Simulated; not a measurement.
Input (BHLYP/def2-TZVP):

Input:
```yaml
crystal:
  periodic: [false, false, false]
  atoms:
    - {symbol: Yb, position_ang: [0.00000000, 0.00000000, 0.00000000]}
basis:
  gaussian:
    orbitals: def2-TZVP
hamiltonian:
  xc: {name: BHLYP}
scf: {lower_state_search: full}
```

Output:

```
Functional definition: BHLYP
integrals: 0.04 GiB planned
862 factors; their error is unknown
mean field: 0.36 GiB planned
mean field evaluation 1: about -31525.7745 eV, gradient 1.6e1 eV
mean field evaluation 2: about -31525.3891 eV, gradient 3.9e1 eV
mean field evaluation 4: about -31525.8661 eV, gradient 5.3e-1 eV
mean field evaluation 8: about -31526.1770 eV, gradient 1.4e-3 eV
mean field evaluation 16: about -31525.6011 eV, gradient 1.3e1 eV
mean field evaluation 32: about -31526.1770 eV, gradient 2.9e-5 eV
mean field evaluation 64: about -31522.3018 eV, gradient 9.0e1 eV
mean field -31526.17697411 eV, -1158.5656345883 hartree, gradient 7.5e-5 eV, S^2 0.000000; 4 other end points of the search recorded, 0 dependent functions left out
reference -31526.17706861 eV, -1158.5656380611 hartree; 21, 21 occupied and 75, 75 virtual orbitals, 862 factors
Total energy: -31526.17706861 eV, -1158.5656380611 hartree
```
